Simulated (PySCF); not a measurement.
C3H9O2Si, charge -1, singlet, geometry from GFN2-xTB (a state made from the parent by changing its charge) (in this run its highest filled SCF level lies above zero, so its values depend strongly on the basis, on diffuse functions most of all); PySCF with CASSCF(6,6)+NEVPT2/STO-3G.

Input for PySCF:
```python
from pyscf import gto, scf, mcscf, mrpt
import numpy

mol = gto.Mole()
mol.atom = '''
    C     2.46674760    0.31873868    0.59078865
    C     1.60147830    0.33534702   -0.67020934
    O     0.33807721    0.81035588   -0.43568798
    Si   -0.75869837   -0.26073579    0.29460929
    C    -2.40943932    0.59993984   -0.11717108
    O    -0.59923613   -1.73797209   -0.10421824
    H     2.01193670   -0.36220782    1.30322589
    H     3.47945182   -0.01196564    0.36119487
    H     2.50263823    1.31371465    1.03106954
    H     1.55412934   -0.69049567   -1.06463269
    H     2.07854770    0.97850098   -1.43220629
    H    -0.58170911    0.04853058    1.75666313
    H    -3.19492001    0.11622590    0.45999532
    H    -2.66903188    0.49613312   -1.16747081
    H    -2.42271396    1.65864162    0.12643160
'''
mol.basis = 'sto-3g'
mol.charge = -1
mol.verbose = 4
mol.build()

mf = scf.RHF(mol)
mf.kernel()
mc = mcscf.CASSCF(mf, 6, 6)
mc.fix_spin_(ss=0.0)
mc.kernel()
occ = numpy.linalg.eigvalsh(mc.fcisolver.make_rdm1(mc.ci, mc.ncas, mc.nelecas))[::-1]
ss = mc.fcisolver.spin_square(mc.ci, mc.ncas, mc.nelecas)[0]
print('natural occupations', occ.round(4), ' <S^2>', round(ss, 4))
e2 = mrpt.NEVPT(mc).kernel()
print('E(NEVPT2) = %.10f' % (mc.e_tot + e2))
```

Q: Predict the main parts of the log of this PySCF run.

A: 
```
PySCF version 2.14.0

[INPUT] verbose = 4
[INPUT] num. atoms = 15
[INPUT] num. electrons = 58
[INPUT] charge = -1
[INPUT] spin (= nelec alpha-beta = 2S) = 0
[INPUT] symmetry False subgroup None
[INPUT] Mole.unit = angstrom
[INPUT] Symbol           X                Y                Z      unit          X                Y                Z       unit  Magmom
[...]
nuclear repulsion = 319.732839096854
number of shells = 29
number of NR pGTOs = 129
number of NR cGTOs = 43
basis = sto-3g
ecp = {}

******** <class 'pyscf.scf.hf.RHF'> ********
method = RHF
initial guess = minao
damping factor = 0
level_shift factor = 0
DIIS = <class 'pyscf.scf.diis.CDIIS'>
diis_start_cycle = 1
diis_space = 8
diis_damp = 0
SCF conv_tol = 1e-09
SCF conv_tol_grad = None
SCF max_cycles = 50
direct_scf = True
direct_scf_tol = 1e-13
Set gradient conv threshold to 3.16228e-05
Initial guess from minao.
init E= -551.314286135091
[...]
cycle= 1 E= -550.348543945585  delta_E= 0.966  |g|= 0.71  |ddm|= 4.54
[...]
cycle= 2 E= -550.546147888842  delta_E= -0.198  |g|= 0.311  |ddm|= 1.75
[...]
cycle= 3 E= -550.57933567427  delta_E= -0.0332  |g|= 0.0723  |ddm|= 0.575
[...]
cycle= 4 E= -550.58175874929  delta_E= -0.00242  |g|= 0.0224  |ddm|= 0.149
[...]
cycle= 5 E= -550.582101120668  delta_E= -0.000342  |g|= 0.00646  |ddm|= 0.0601
[...]
cycle= 6 E= -550.582141779732  delta_E= -4.07e-05  |g|= 0.00143  |ddm|= 0.0269
[...]
cycle= 7 E= -550.582143703954  delta_E= -1.92e-06  |g|= 0.000321  |ddm|= 0.00602
[...]
cycle= 8 E= -550.582143792483  delta_E= -8.85e-08  |g|= 8.15e-05  |ddm|= 0.00116
[...]
cycle= 9 E= -550.582143798527  delta_E= -6.04e-09  |g|= 1.69e-05  |ddm|= 0.000327
[...]
cycle= 10 E= -550.582143798761  delta_E= -2.34e-10  |g|= 4.38e-06  |ddm|= 5.46e-05
[...]
Extra cycle  E= -550.582143798777  delta_E= -1.56e-11  |g|= 2.02e-06  |ddm|= 1.12e-05
converged SCF energy = -550.582143798777

******** <class 'pyscf.mcscf.mc1step.CASSCF'> ********
CAS (3e+3e, 6o), ncore = 26, nvir = 11
max_cycle_macro = 50
max_cycle_micro = 4
conv_tol = 1e-07
conv_tol_grad = None
orbital rotation max_stepsize = 0.02
orbital rotation threshold for CI restart = 0.01
augmented hessian ah_max_cycle = 30
augmented hessian ah_conv_tol = 1e-12
augmented hessian ah_linear dependence = 1e-14
augmented hessian ah_level shift = 1e-08
augmented hessian ah_start_tol = 2.5
augmented hessian ah_start_cycle = 3
augmented hessian ah_grad_trust_region = 3
kf_trust_region = 3
kf_interval = 4
ci_response_space = 4
ci_grad_trust_region = 3
with_dep4 0
natorb = False
canonicalization = True
sorting_mo_energy = False
ao2mo_level = 2
internal_rotation = False
******** <class 'pyscf.fci.addons.SpinPenaltyFCISolver'> ********
max. cycles = 50
conv_tol = 1e-08
davidson only = True
linear dependence = 1e-12
level shift = 0.001
max iter space = 12
nroots = 1
pspace_size = 400
spin = None
CASCI E = -550.588277139679  S^2 = 0.0000000
Set conv_tol_grad to 0.000316228
macro iter   1 ( 21 JK    4 micro), CASSCF E = -550.607806266324  dE = -1.95291266e-02  S^2 = 0.0000000
               |grad[o]|=0.021  |grad[c]|=0.0484  |ddm|=0.069  |maxRot[o]|=0.266
macro iter   2 ( 21 JK    4 micro), CASSCF E = -550.624394644333  dE = -1.65883780e-02  S^2 = 0.0000000
               |grad[o]|=0.0317  |grad[c]|=0.0254  |ddm|=0.0472  |maxRot[o]|=0.307
macro iter   3 ( 21 JK    4 micro), CASSCF E = -550.634455480116  dE = -1.00608358e-02  S^2 = 0.0000000
               |grad[o]|=0.0187  |grad[c]|=0.0152  |ddm|=0.0347  |maxRot[o]|=0.311
macro iter   4 ( 21 JK    4 micro), CASSCF E = -550.641618150972  dE = -7.16267086e-03  S^2 = 0.0000000
               |grad[o]|=0.0157  |grad[c]|=0.00891  |ddm|=0.0276  |maxRot[o]|=0.311
macro iter   5 ( 15 JK    4 micro), CASSCF E = -550.642382216580  dE = -7.64065609e-04  S^2 = 0.0000000
               |grad[o]|=0.00688  |grad[c]|=0.000978  |ddm|=0.00509  |maxRot[o]|=0.124
macro iter   6 (  4 JK    1 micro), CASSCF E = -550.642382480325  dE = -2.63744255e-07  S^2 = 0.0000000
               |grad[o]|=0.000129  |grad[c]|=8.55e-05  |ddm|=6.73e-05  |maxRot[o]|=0.0013
macro iter   7 (  1 JK    1 micro), CASSCF E = -550.642382480558  dE = -2.33740138e-10  S^2 = 0.0000000
               |grad[o]|=2.33e-05  |grad[c]|=1.85e-05  |ddm|=1.22e-05  |maxRot[o]|=    0
1-step CASSCF converged in   7 macro (104 JK  22 micro) steps
CASSCF canonicalization
Density matrix diagonal elements [1.96437195 1.96794835 1.973317   0.03354442 0.0336967  0.02712159]
CASSCF energy = -550.642382480558
CASCI E = -550.642382480558  E(CI) = -9.65894349154212  S^2 = 0.0000000
natural occupations [1.9774 1.9716 1.9648 0.0374 0.0274 0.0215]  <S^2> 0.0

******** <class 'pyscf.mrpt.nevpt2.NEVPT'> ********
NEVPT2 (3e+3e, 6o), ncore = 26, nvir = 11
root = 0
Natural occ [1.97738051 1.97158534 1.96478611 0.03735038 0.02735614 0.02154152]
Natural orbital (expansion on meta-Lowdin AOs) in CAS space
               #1        #2        #3        #4        #5
0 C 1s           0.00002   0.00009   0.00006   0.00012   0.00038
0 C 2s          -0.00107  -0.00451  -0.00460  -0.00826  -0.01958
0 C 2px          0.00243  -0.00152   0.00459   0.00779   0.00662
0 C 2py          0.00272   0.00704   0.00063   0.00435   0.02145
0 C 2pz         -0.00507  -0.00921   0.00292   0.00041  -0.01824
1 C 1s           0.00008   0.00044   0.00032   0.00052   0.00076
1 C 2s          -0.00617  -0.01637  -0.01101  -0.01468  -0.01813
1 C 2px          0.00474  -0.00682   0.01471   0.00998  -0.05450
1 C 2py         -0.01100   0.04994   0.01262   0.01312   0.08697
1 C 2pz         -0.00473   0.01357   0.00518   0.01016   0.02974
2 O 1s          -0.00034   0.00109   0.00015   0.00066   0.00375
2 O 2s           0.02545  -0.09202  -0.00947  -0.02462  -0.21258
2 O 2px         -0.02092   0.05479   0.04104   0.04462   0.12692
2 O 2py         -0.01330   0.12584   0.12213   0.10934   0.25846
2 O 2pz         -0.02865  -0.05997   0.01178   0.00175  -0.13464
3 Si 1s          0.00001   0.00004   0.00046   0.00095   0.00007
3 Si 2s         -0.00044  -0.00025  -0.00490  -0.00234   0.00077
3 Si 3s          0.00335   0.03184   0.32401   0.50310   0.05225
3 Si 2px        -0.01143  -0.01825   0.00007   0.00067  -0.01773
3 Si 2py         0.00666  -0.00310   0.01935   0.00901  -0.00345
3 Si 2pz        -0.01918   0.00920   0.00519   0.00256   0.00868
3 Si 3px         0.12821   0.26353   0.01655   0.00041   0.69265
3 Si 3py        -0.08884   0.04305  -0.47013  -0.49037   0.17586
3 Si 3pz         0.20750  -0.13634  -0.14558  -0.15718  -0.34555
4 C 1s          -0.00049  -0.00043   0.00053   0.00137  -0.00198
4 C 2s           0.07143   0.05450  -0.06027  -0.08059   0.13120
4 C 2px          0.07905   0.06582  -0.08888  -0.11074   0.15944
4 C 2py         -0.03133  -0.02372   0.04774   0.04338  -0.06366
4 C 2pz          0.02085   0.01317  -0.01857  -0.02917   0.04058
5 O 1s          -0.00014  -0.00009  -0.00039   0.00587   0.00032
5 O 2s           0.01015   0.00994   0.03419  -0.28092  -0.01465
5 O 2px          0.43864   0.80420  -0.16815   0.09135  -0.31700
5 O 2py         -0.12033   0.25295   0.73819  -0.56459  -0.10196
5 O 2pz          0.82764  -0.39080   0.17683  -0.14071   0.15209
6 H 1s           0.00315   0.00829   0.00046   0.00338   0.01366
7 H 1s          -0.00161   0.00669   0.00058   0.00243   0.02594
8 H 1s           0.00244  -0.00573   0.00096   0.00086  -0.01189
9 H 1s          -0.00605   0.02579   0.01090   0.01060   0.07742
10 H 1s          0.00294  -0.00459  -0.00220   0.00291  -0.02468
11 H 1s         -0.15763   0.04320  -0.11284  -0.11886   0.10231
12 H 1s         -0.00049   0.01437  -0.00795  -0.01314   0.06118
13 H 1s          0.00710  -0.00504  -0.01444  -0.02229  -0.03481
14 H 1s         -0.00561  -0.01020   0.04211   0.06359  -0.04436
               #6
0 C 1s          -0.00007
0 C 2s           0.00290
0 C 2px         -0.00347
0 C 2py         -0.01189
0 C 2pz          0.02341
1 C 1s          -0.00049
1 C 2s           0.02690
1 C 2px         -0.03561
1 C 2py          0.03349
1 C 2pz          0.01687
2 O 1s           0.00108
2 O 2s          -0.07006
2 O 2px          0.06845
2 O 2py          0.04226
2 O 2pz          0.07625
3 Si 1s         -0.00001
3 Si 2s          0.00042
3 Si 3s         -0.00238
3 Si 2px         0.01124
3 Si 2py        -0.00538
3 Si 2pz         0.01904
3 Si 3px        -0.37599
3 Si 3py         0.20514
3 Si 3pz        -0.65113
4 C 1s           0.00298
4 C 2s          -0.19384
4 C 2px         -0.23888
4 C 2py          0.09423
4 C 2pz         -0.05396
5 O 1s          -0.00036
5 O 2s           0.01856
5 O 2px          0.15037
5 O 2py         -0.03169
5 O 2pz          0.28779
6 H 1s          -0.00982
7 H 1s           0.00606
8 H 1s          -0.00798
9 H 1s           0.02590
10 H 1s         -0.01816
11 H 1s          0.39081
12 H 1s          0.02935
13 H 1s         -0.03446
14 H 1s          0.03939
<CAS-nat-orb|mo-hf>  27     29       0.95977504
<CAS-nat-orb|mo-hf>  28     28       0.96827661
<CAS-nat-orb|mo-hf>  29     27       0.89662806
<CAS-nat-orb|mo-hf>  30     36      -0.49130866
<CAS-nat-orb|mo-hf>  30     42       0.42963478
<CAS-nat-orb|mo-hf>  30     43      -0.51147027
<CAS-nat-orb|mo-hf>  31     30       0.46076424
<CAS-nat-orb|mo-hf>  31     31       0.75008570
<CAS-nat-orb|mo-hf>  32     33      -0.83486148
Sr    (-1)',   E = -0.00012453351475
Si    (+1)',   E = -0.00189807562515
Sijrs (0)  ,   E = -0.16910455156452
Sijr  (+1) ,   E = -0.02378812010974
Srsi  (-1) ,   E = -0.00281171923943
Srs   (-2) ,   E = -0.00003860046235
Sij   (+2) ,   E = -0.01053585601422
Sir   (0)' ,   E = -0.00616953135175
Nevpt2 Energy = -0.214470987881902
E(NEVPT2) = -550.8568534684
```
